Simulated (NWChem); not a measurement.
# BH2OCl3; SMILES of its parts ClB(Cl)Cl.O

```xyz
7

B      0.0445    -0.0003    -0.0857
Cl    -0.8585    -1.5259     0.3467
Cl     1.7931    -0.0119     0.3016
Cl    -0.8383     1.5370     0.3469
O     -0.0644     0.0005    -1.7385
H     -0.5871     0.7909    -1.9630
H     -0.5974    -0.7830    -1.9630
```
Atoms are numbered in this order, from 1.

Level: PBE0/def2-SVP (NWChem), optimised geometry, unscaled harmonic frequencies. 

```json
[
 {"frequency (cm⁻¹)": "152", "IR intensity (km/mol)": "42.3"},
 {"frequency (cm⁻¹)": "203", "IR intensity (km/mol)": "3.9"},
 {"frequency (cm⁻¹)": "216", "IR intensity (km/mol)": "7.5"},
 {"frequency (cm⁻¹)": "297", "IR intensity (km/mol)": "0.0"},
 {"frequency (cm⁻¹)": "304", "IR intensity (km/mol)": "12.0"},
 {"frequency (cm⁻¹)": "312", "IR intensity (km/mol)": "9.0"},
 {"frequency (cm⁻¹)": "457", "IR intensity (km/mol)": "6.0"},
 {"frequency (cm⁻¹)": "598", "IR intensity (km/mol)": "158.9"},
 {"frequency (cm⁻¹)": "674", "IR intensity (km/mol)": "291.0"},
 {"frequency (cm⁻¹)": "680", "IR intensity (km/mol)": "117.3"},
 {"frequency (cm⁻¹)": "923", "IR intensity (km/mol)": "383.4"},
 {"frequency (cm⁻¹)": "988", "IR intensity (km/mol)": "183.3"},
 {"frequency (cm⁻¹)": "1578", "IR intensity (km/mol)": "109.4"},
 {"frequency (cm⁻¹)": "3709", "IR intensity (km/mol)": "76.5"},
 {"frequency (cm⁻¹)": "3802", "IR intensity (km/mol)": "214.1"}
]
```

```
Item                                                                               Result
-----------------------------------------------------------------------  ----------------
zero-point energy                                                           21.3 kcal/mol
thermal correction to the enthalpy at 298.15 K (with zero-point energy)     26.0 kcal/mol
heat capacity Cv                                                         21.5 cal/(mol K)
entropy at 298.15 K and 1 atm (symmetry number 1)                        81.8 cal/(mol K)
dipole moment                                                                      4.87 D
```

Rigid rotor and harmonic oscillator.
